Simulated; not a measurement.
## Molecular dynamics of FGe$_{2}$H$_{5}$

The input (input.yaml):

```yaml
crystal:
  periodic: [false, false, false]
  atoms:
    - { symbol: Ge, position_ang: [0.037926, 0.029905, 0.058172] }
    - { symbol: H, position_ang: [-0.336071, -0.332652, 1.52778] }
    - { symbol: H, position_ang: [1.586609, 0.114253, -0.106258] }
    - { symbol: Ge, position_ang: [-1.155642, 1.996541, -0.809897] }
    - { symbol: H, position_ang: [-2.689488, 1.779122, -0.703607] }
    - { symbol: H, position_ang: [-0.765768, 3.252521, 0.022209] }
    - { symbol: H, position_ang: [-0.777072, 2.240314, -2.295725] }
    - { symbol: F, position_ang: [-0.483394, -1.349804, -0.932374] }
basis:
  gaussian: { orbitals: def2-SVP }
hamiltonian:
  xc: blyp
  dispersion: d4
md:
  timestep: 1.0
  n_steps: 166
  ensemble: nve
  temperature: 50.0
  initial_velocities: maxwell_boltzmann
  seed: 744497
```

Launched with:

```bash
$ dft run input.yaml --threads 4 --pin off --max-ram 5120MiB --backend cpu --events-out ev --progress --plain --runs-dir out
```

It starts from a relaxed structure.

Output, in part (step lines, the closing report, with atoms numbered from 0):

```
md step     0: t =     0.00 fs  T =    50.0 K  F+E_penalty+E_count = -115821.75633320 eV  E_kin = 0.038778 eV  conserved = -115821.71755520 eV  (25 SCF iters)
[... lines left out ...]
Total energy: -115821.72514068 eV, -4256.3698921348 hartree
Atom 0 at     0.040072     0.035643     0.045020 Å, force     0.594665    -0.012747    -0.226898 eV/Å
Atom 1 at    -0.305781    -0.296094     1.502135 Å, force    -0.161618    -0.054740     0.394487 eV/Å
Atom 2 at     1.623390     0.080893    -0.079241 Å, force    -0.422412     0.033070    -0.068062 eV/Å
Atom 3 at    -1.154074     1.994648    -0.808304 Å, force    -0.154140     0.249284     0.331657 eV/Å
Atom 4 at    -2.680661     1.667579    -0.940919 Å, force     0.237278     0.064154     0.006742 eV/Å
Atom 5 at    -0.958802     3.128583     0.276168 Å, force    -0.082702    -0.201310    -0.299203 eV/Å
Atom 6 at    -0.584427     2.475209    -2.165849 Å, force    -0.009919     0.010311    -0.036967 eV/Å
Atom 7 at    -0.501597    -1.364645    -0.896032 Å, force    -0.001153    -0.088023    -0.101757 eV/Å
Dipole moment:     0.057516     0.367347     0.144221 e Å
```

The steps, from the saved trajectory:

```tsv
time (fs)	T (K)	potential energy less start (eV)	conserved less start (meV/atom)
0	50	0.000	0.00
5	23	0.021	0.08
10	27	0.018	0.04
15	34	0.013	0.02
20	18	0.026	0.09
25	38	0.009	0.01
30	19	0.024	0.06
35	20	0.024	0.07
40	40	0.008	0.01
45	19	0.025	0.09
50	30	0.016	0.03
55	24	0.021	0.04
60	15	0.028	0.08
65	37	0.010	0.00
70	15	0.028	0.08
75	22	0.022	0.05
80	29	0.017	0.02
85	9	0.032	0.09
90	31	0.015	0.01
95	17	0.026	0.06
100	14	0.028	0.07
105	32	0.014	0.01
110	12	0.030	0.09
115	29	0.016	0.03
120	24	0.020	0.04
125	8	0.033	0.08
130	30	0.016	0.01
135	15	0.028	0.08
140	24	0.021	0.05
145	30	0.015	0.02
150	12	0.030	0.09
155	37	0.010	0.01
160	26	0.019	0.05
165	16	0.027	0.07
```

The run went to its last step. The conserved energy stayed within 0.096 meV per atom of its start (net change 0.087 meV per atom), so the integration is sound. Over the second half the temperature averaged 0.44 of the 50 K drawn at the start: a run that starts near a minimum puts about half its kinetic energy into the potential. A run of 0.17 ps of so small a system gives no equilibrium averages.

The same pairs are bonded in the first frame and the last. Pairs count as bonded within 1.25 times the sum of covalent radii (0.12 Å more for H–H).

Last frame:

```xyz
8
Properties=species:S:1:pos:R:3
Ge 0.040 0.036 0.045
H -0.306 -0.296 1.502
H 1.623 0.081 -0.079
Ge -1.154 1.995 -0.808
H -2.681 1.668 -0.941
H -0.959 3.129 0.276
H -0.584 2.475 -2.166
F -0.502 -1.365 -0.896
```

The run took 2.1 min on 4 threads of Arm Neoverse V2 (shared host), peak memory 0.15 GiB.
